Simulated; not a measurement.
Br2+, 33 electrons, occupied as [Ar] 3d10 4s1 4p3 5p1 (not the ground configuration). Calculated with a radial shooting solver on a logarithmic mesh with Libxc functionals: scalar-relativistic Kohn-Sham, LDA (Slater exchange, VWN5 correlation), spin-polarised, spherical densities, point nucleus; open shells are filled with parallel spins first.

Local quantities along the radius. ELF = 1/(1 + alpha^2) is the electron localisation function; alpha = (tau - tau_W)/tau_unif compares the Pauli kinetic energy density with that of the uniform gas (summed over spins); s = |grad rho|/(2 (3 pi^2)^(1/3) rho^(4/3)) is the reduced gradient. tau is taken from the large components.

| r (bohr) | ELF | alpha | s |
|---|---|---|---|
| 0.002201 | 1.000 | 0.01968 | 0.5184 |
| 0.002563 | 1.000 | 0.02004 | 0.5023 |
| 0.00296 | 1.000 | 0.02053 | 0.4901 |
| 0.003418 | 1.000 | 0.02121 | 0.4807 |
| 0.003947 | 1.000 | 0.02211 | 0.4739 |
| 0.004559 | 0.999 | 0.02327 | 0.4696 |
| 0.005265 | 0.999 | 0.02477 | 0.4677 |
| 0.00608 | 0.999 | 0.02668 | 0.4682 |
| 0.007078 | 0.999 | 0.02929 | 0.4713 |
| 0.008175 | 0.999 | 0.03251 | 0.4769 |
| 0.009441 | 0.999 | 0.03673 | 0.4852 |
| 0.0109 | 0.998 | 0.04233 | 0.4965 |
| 0.01259 | 0.998 | 0.04990 | 0.5111 |
| 0.01454 | 0.996 | 0.06037 | 0.5294 |
| 0.01679 | 0.994 | 0.07518 | 0.5519 |
| 0.01955 | 0.990 | 0.09819 | 0.5807 |
| 0.02258 | 0.983 | 0.1312 | 0.6129 |
| 0.02608 | 0.968 | 0.1821 | 0.6496 |
| 0.03012 | 0.936 | 0.2626 | 0.6890 |
| 0.03478 | 0.867 | 0.3911 | 0.7265 |
| 0.04017 | 0.740 | 0.5926 | 0.7521 |
| 0.04639 | 0.561 | 0.8852 | 0.7485 |
| 0.054 | 0.389 | 1.254 | 0.6896 |
| 0.06237 | 0.306 | 1.507 | 0.5747 |
| 0.07203 | 0.310 | 1.492 | 0.4354 |
| 0.08318 | 0.399 | 1.228 | 0.3297 |
| 0.09607 | 0.546 | 0.9116 | 0.2906 |
| 0.1109 | 0.685 | 0.6780 | 0.3110 |
| 0.1281 | 0.767 | 0.5511 | 0.3702 |
| 0.1492 | 0.786 | 0.5218 | 0.4569 |
| 0.1723 | 0.731 | 0.6059 | 0.5478 |
| 0.1989 | 0.577 | 0.8566 | 0.6199 |
| 0.2298 | 0.366 | 1.315 | 0.6139 |
| 0.2653 | 0.255 | 1.710 | 0.4761 |
| 0.3064 | 0.296 | 1.543 | 0.2918 |
| 0.3539 | 0.469 | 1.063 | 0.2126 |
| 0.412 | 0.663 | 0.7128 | 0.2495 |
| 0.4758 | 0.757 | 0.5671 | 0.3392 |
| 0.5495 | 0.777 | 0.5361 | 0.4541 |
| 0.6346 | 0.737 | 0.5971 | 0.5903 |
| 0.7329 | 0.622 | 0.7797 | 0.7461 |
| 0.8464 | 0.427 | 1.158 | 0.8938 |
| 0.9775 | 0.267 | 1.657 | 0.9466 |
| 1.138 | 0.273 | 1.632 | 0.8198 |
| 1.314 | 0.481 | 1.038 | 0.6789 |
| 1.518 | 0.719 | 0.6256 | 0.6987 |
| 1.753 | 0.802 | 0.4973 | 0.8771 |
| 2.024 | 0.737 | 0.5974 | 1.175 |
| 2.338 | 0.440 | 1.128 | 1.538 |
| 2.7 | 0.121 | 2.698 | 1.721 |
| 3.143 | 0.054 | 4.181 | 1.296 |
| 3.63 | 0.114 | 2.783 | 0.8911 |
| 4.192 | 0.301 | 1.525 | 1.046 |
| 4.842 | 0.417 | 1.183 | 1.583 |
| 5.592 | 0.361 | 1.331 | 2.491 |
| 6.458 | 0.206 | 1.965 | 4.065 |
| 7.458 | 0.070 | 3.659 | 7.059 |
| 8.682 | 0.012 | 9.088 | 13.86 |
| 10.03 | 0.001 | 27.88 | 29.29 |

On this mesh the ELF has minima near r = 0.062, 0.27, 0.98, 3.1 bohr, which separate the shells, and maxima near 0.15 (0.79), 0.55 (0.78), 1.8 (0.80), 4.8 (0.42).

The calculation behind this needed 0.25 s of wall time on one thread (processor not recorded).
